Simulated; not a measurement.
The nobelium ion No4+, 98 electrons, occupied as [Rn] 5f12.

Method: scalar-relativistic Kohn-Sham, BLYP, spin-polarised, spherical densities, point nucleus; open shells are filled with parallel spins first (spin-orbit coupling, left out, can overturn this in heavy ions); computed with a radial shooting solver on a logarithmic mesh with Libxc functionals.

Energy parts (eV):
| part | energy |
|---|---|
| total | -995679.25 |
| kinetic | 1239406.52 |
| electron-nucleus | -2579490.94 |
| Hartree | 359966.24 |
| exchange-correlation | -15561.07 |

Orbitals (lengths in bohr, moments of r in powers of bohr):
orbital,occ.,eigenvalue (eV),<r^2>,<r^4>
1s down,1,-150537.2,0.0001914,1.093e-07
1s up,1,-150537.2,0.0001914,1.093e-07
2s up,1,-29368.13,0.002822,0.00001417
2s down,1,-29368.11,0.002822,0.00001417
2p up,3,-23306.51,0.002706,0.00001473
2p down,3,-23306.50,0.002706,0.00001473
3s up,1,-7683.606,0.01817,0.0004997
3s down,1,-7683.272,0.01817,0.0004997
3p up,3,-6042.155,0.02052,0.0006588
3p down,3,-6041.794,0.02052,0.0006588
3d up,5,-4858.561,0.01727,0.0005178
3d down,5,-4858.273,0.01727,0.0005177
4s up,1,-2104.030,0.08212,0.009611
4s down,1,-2103.814,0.08212,0.009612
4p up,3,-1571.326,0.09941,0.01431
4p down,3,-1571.150,0.09941,0.01431
4d up,5,-1120.307,0.1073,0.01752
4d down,5,-1120.109,0.1073,0.01751
4f up,7,-670.1406,0.1006,0.01738
4f down,7,-669.8221,0.1005,0.01736
5s up,1,-525.2166,0.3312,0.1528
5s down,1,-524.2503,0.3308,0.1524
5p up,3,-353.4337,0.4319,0.2645
5p down,3,-352.2173,0.4314,0.2640
5d up,5,-197.1734,0.5768,0.4967
5d down,5,-195.8153,0.5765,0.4968
6s up,1,-111.1774,1.538,3.363
6s down,1,-110.1210,1.546,3.404
6p up,3,-69.7307,2.395,8.384
6p down,3,-69.0134,2.418,8.551
5f up,7,-54.3219,1.128,2.407
5f down,5,-53.0463,1.142,2.493
6d up,0,-35.9186,4.868,36.18
7s up,0,-35.7019,7.768,83.10
6d down,0,-35.5995,4.937,37.20
7s down,0,-35.5314,7.825,84.31
7p up,0,-26.2312,11.78,190.7
7p down,0,-26.1161,11.86,193.5

The highest occupied level is 5f down at -53.046 eV. Spin moment in Bohr magnetons: 2. For comparison, the ionisation energy in NIST's Atomic Spectra Database is 60 eV (theoretical). In exact Kohn-Sham theory the highest level is minus the ionisation energy, but local and semilocal functionals leave it too shallow, through self-interaction and a potential that decays too fast; potentials with the right tail come closer.

The calculation behind this took 0.44 s of wall time on one thread (processor not recorded).
